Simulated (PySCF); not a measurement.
An unknown is described by computed data only.

Elements present: C, H and O. Monoisotopic mass: 100.0524 u.

| Property | Result |
| --- | --- |
| 13C NMR | chemical shifts (computed TMS as zero) by class: 171.4 (1 C), 163.1 (1 C), 125.2 (1 C), 28.1 (1 C), 16.1 (1 C) ppm [GIAO PBE0/pcSseg-1] |
| Dipole | 2.75 D [PBE0/pcSseg-1] |
| Rotational structure | rotational constants A, B, C: 5.996, 1.486, 1.283 GHz [GFN2-xTB] |
| NMR, other nuclei | isotropic shieldings of nuclei other than C and H, by class: -126 (1 O), 129 (1 O) ppm [GIAO PBE0/pcSseg-1] |
| 1H NMR | chemical shifts (computed TMS as zero) by class: 6.76 (1 H), 6.19 (1 H), 5.94 (1 H), 2.99 (2 H), 1.12 (3 H) ppm [GIAO PBE0/pcSseg-1] |

Electronic properties: PySCF, gas phase, density fitting. Levels stand in brackets. NMR shifts are as computed; neighbouring signals can stand in another order in a measured spectrum. One conformer (not necessarily the lowest) at the GFN2-xTB geometry, without solvent, vibrations or thermal averaging. NMR classes are plain means over equivalent atoms (diastereotopic ones count apart unless rotation or inversion swaps them), as if these changed places fast.

Q: Which formula fits the mass and the elements?

A: C5H8O2 (calculated 100.0524). No other formula that holds each of these elements comes within 0.0003 u with a fitting electron parity and a possible valence count.

Q: What is the compound? Reason from the data.

A: Numbering: `[CH3:1][CH2:2]/[CH:3]=[CH:4]\[C:5](=[O:6])[OH:7]`. Its formula, C5H8O2, gives 2 degrees of unsaturation: 0 rings and 2 π bonds in the structure found. 5 carbons fall into 5 classes; from least to most shielded: carboxylic acid carbon [C5] (171.4 ppm), alkene CH carbon [C3] (163.1 ppm), alkene CH carbon [C4] (125.2 ppm), allylic carbon [C2] (28.1 ppm), methyl carbon [C1] (16.1 ppm). Hydrogen classes from least to most shielded: 1 H on an alkene CH carbon, C3 (6.76 ppm), 1 H on an acid hydroxyl oxygen, O7 (6.19 ppm), 1 H on an alkene CH carbon, C4 (5.94 ppm), 2 H on an allylic carbon, C2 (2.99 ppm, a mean of values up to 2.1 ppm apart in this geometry), 3 H on a methyl carbon, C1 (1.12 ppm). The other shieldings belong to: -126 ppm, acid carbonyl oxygen [O6]; 129 ppm, acid hydroxyl oxygen [O7]. The optimised geometry has point group C1 and is an asymmetric top. Structure: `CC/C=C\C(=O)O`. Computed isomers that give other values at the same levels: `C/C=C(\C)C(=O)O` (13C chemical shifts (computed TMS as zero) by class: 171.5 (1 C), 148.1 (1 C), 133.4 (1 C), 18.4 (1 C), 14.6 (1 C) ppm); `C=CC(=O)OCC` (13C chemical shifts (computed TMS as zero) by class: 172.3 (1 C), 140.2 (1 C), 136.7 (1 C), 63.9 (1 C), 16.1 (1 C) ppm); `C[C@H]1OCCC1=O` (13C chemical shifts (computed TMS as zero) by class: 223.7 (1 C), 81.2 (1 C), 67.6 (1 C), 39.7 (1 C), 19.7 (1 C) ppm). The assignments are read from this structure; whether some other isomer fits the data as well wasn't checked.

The values belong to the conformer `[CH3:1][CH2:2]/[CH:3]=[CH:4]\[C:5](=[O:6])[OH:7]`: C1–C2–C3–C4 115°, C3–C4–C5–O6 178°, H–O7–C5–C4 -179°.

Time and hardware: 4 timed runs behind this (PBE0/pcSseg-1 NMR shielding; inputs of 15 atoms) took 14 to 27 s of wall time each, on one thread of Arm Neoverse V2 (where recorded). Some hosts were shared, so the times are rough.
